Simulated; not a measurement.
Question: Coulomb parameter of the 4d shell of the cadmium ion Cd2+ in the model configuration [Kr] 4d8.5 5p1.5, as a second difference U = [E(n + 1) + E(n - 1) - 2 E(n)] / (1)^2 with all orbitals relaxed. "Bare": the charge of the atom changes with n. "Screened": the 5p shell takes up the change at fixed total charge, which measures U(4d,4d) + U(5p,5p) - 2 U(4d,5p). Method: scalar-relativistic Kohn-Sham, LDA (Slater exchange, Perdew-Wang correlation), spin-unpolarised, spherical densities, finite nucleus; Fermi nuclear charge, rms radius 4.6087 fm; computed with a radial shooting solver on a logarithmic mesh with Libxc functionals. Estimate both.

Answer: U(bare) = 14.982 eV, U(screened by 5p) = 3.758 eV, against the Slater integral F0(4d,4d) = 20.681 eV with frozen orbitals.

Cost: 5 timed runs behind this took 0.08 to 0.09 s of wall time each (median 0.08 s), on one thread (processor not recorded).
